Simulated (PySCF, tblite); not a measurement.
Isomers of C8H17P, one GFN2-xTB conformer each. Single-point energies are computed at PBE0/pcSseg-1 (PySCF, gas phase, no added dispersion term), electronic only.

Question: Rank them by PBE0/pcSseg-1 energy, lowest first (kcal/mol).
A. `[CH3:1][CH2:2][P:3]1[CH2:4][CH2:5][CH:6]([CH3:7])[CH2:8][CH2:9]1` with C1–C2–P3–C4 174°, C2–P3–C4–C5 -160°, P3–C4–C5–C6 66°, C4–C5–C6–C7 175°, C5–C6–C8–C9 62°
B. `[CH2:1]=[CH:2][CH2:3][P:4]([CH2:5][CH3:6])[CH2:7][CH2:8][CH3:9]` with C1–C2–C3–P4 -113°, C2–C3–P4–C5 174°, C3–P4–C5–C6 81°, C3–P4–C7–C8 -177°, P4–C7–C8–C9 178°
C. `[CH2:1]=[C:2]([CH3:3])[P:4]([CH2:5][CH3:6])[CH2:7][CH2:8][CH3:9]` with C1–C2–P4–C5 118°, C2–P4–C5–C6 -69°, C2–P4–C7–C8 73°, P4–C7–C8–C9 177°
D. `[CH3:1][CH2:2][CH2:3][P:4]([CH2:5][CH3:6])[CH:7]1[CH2:8][CH2:9]1` with C1–C2–C3–P4 -175°, C2–C3–P4–C5 -176°, C3–P4–C5–C6 176°, C3–P4–C7–C8 166°
E. `[CH3:1][C:2]([CH3:3])=[P:4][CH2:5][C:6]([CH3:7])([CH3:8])[CH3:9]` with C2–P4–C5–C6 180°
F. `[CH3:1][CH2:2][CH2:3][P:4]1[CH2:5][CH:6]([CH2:7][CH3:8])[CH2:9]1` with C1–C2–C3–P4 -178°, C2–C3–P4–C5 87°, C5–C6–C7–C8 69°, C3–P4–C5–C6 84°, P4–C5–C6–C7 135°, C5–C6–C9–P4 -14°, C3–P4–C9–C6 -85°
G. `[CH2:1]=[P@@:2]1([CH3:3])[CH2:4][CH2:5][CH2:6][C@H:7]1[CH2:8][CH3:9]` with C6–C7–C8–C9 -177°, C1–P2–C4–C5 151°, P2–C4–C5–C6 -37°, C4–C5–C6–C7 52°, C5–C6–C7–C8 -161°

Answer: A (0.0), F (17.5), E (22.1), C (22.1), B (24.0), D (25.2), G (36.8).

Neighbours under 2.5 kcal/mol apart (CC(C)=PCC(C)(C)C and C=C(C)P(CC)CCC; C=C(C)P(CC)CCC and C=CCP(CC)CCC; C=CCP(CC)CCC and CCCP(CC)C1CC1) can change places with a better method, another conformer or zero-point energy. GFN2-xTB itself gives, in the same order: 0.0, 13.5, 21.9, 30.2, 31.7, 25.6, 34.5. Both levels put the same isomer lowest; measured from each level's own lowest isomer, the values differ by up to 8.1 kcal/mol (C=C(C)P(CC)CCC: 30.2 against 22.1).

Q: Which frontier levels, dipoles and rotational constants go with these structures?

A: 
```json
{"SMILES": "CCP1CCC(C)CC1", "HOMO (eV, PBE0/pcSseg-1)": "-6.45", "LUMO (eV)": "1.08", "dipole (D)": "1.29", "A, B, C (MHz)": "3179, 760.1, 667.2"}
{"SMILES": "CCCP1CC(CC)C1", "HOMO (eV, PBE0/pcSseg-1)": "-6.29", "LUMO (eV)": "0.82", "dipole (D)": "1.42", "A, B, C (MHz)": "2567, 633.2, 572.0"}
{"SMILES": "CC(C)=PCC(C)(C)C", "HOMO (eV, PBE0/pcSseg-1)": "-6.47", "LUMO (eV)": "-1.02", "dipole (D)": "1.62", "A, B, C (MHz)": "2717, 680.3, 623.9"}
{"SMILES": "C=C(C)P(CC)CCC", "HOMO (eV, PBE0/pcSseg-1)": "-6.47", "LUMO (eV)": "0.03", "dipole (D)": "1.40", "A, B, C (MHz)": "1814, 845.2, 696.5"}
{"SMILES": "C=CCP(CC)CCC", "HOMO (eV, PBE0/pcSseg-1)": "-6.54", "LUMO (eV)": "0.29", "dipole (D)": "1.15", "A, B, C (MHz)": "1183, 1009, 589.7"}
{"SMILES": "CCCP(CC)C1CC1", "HOMO (eV, PBE0/pcSseg-1)": "-6.54", "LUMO (eV)": "1.13", "dipole (D)": "1.20", "A, B, C (MHz)": "1741, 879.3, 628.9"}
{"SMILES": "C=[P@@]1(C)CCC[C@H]1CC", "HOMO (eV, PBE0/pcSseg-1)": "-5.13", "LUMO (eV)": "0.88", "dipole (D)": "3.17", "A, B, C (MHz)": "1605, 1299, 940.5"}
```

Q: What happens when harmonic zero-point energies from GFN2-xTB frequencies are added?

A: 
| SMILES | ZPE (kcal/mol) | electronic (kcal/mol) | with ZPE (kcal/mol) |
| --- | --- | --- | --- |
| CCP1CCC(C)CC1 | 145.9 | 0.0 | 0.0 |
| CCCP1CC(CC)C1 | 145.4 | 17.5 | 16.9 |
| CC(C)=PCC(C)(C)C | 143.9 | 22.1 | 20.1 |
| C=C(C)P(CC)CCC | 143.1 | 22.1 | 19.3 |
| C=CCP(CC)CCC | 143.0 | 24.0 | 21.0 |
| CCCP(CC)C1CC1 | 144.1 | 25.2 | 23.4 |
| C=[P@@]1(C)CCC[C@H]1CC | 142.8 | 36.8 | 33.6 |

The zero-point energies span 3.1 kcal/mol. The lowest isomer stays, but the order above it changes.

Wall times with 26 atoms in the input, where recorded: PBE0/pcSseg-1 NMR shielding in PySCF (7 runs), 57 s to 2.9 min each. They ran on one thread of various Arm Neoverse and Intel Xeon processors (where recorded). Each time covers all that its run computed. Some hosts were shared with other jobs, which can slow a run.
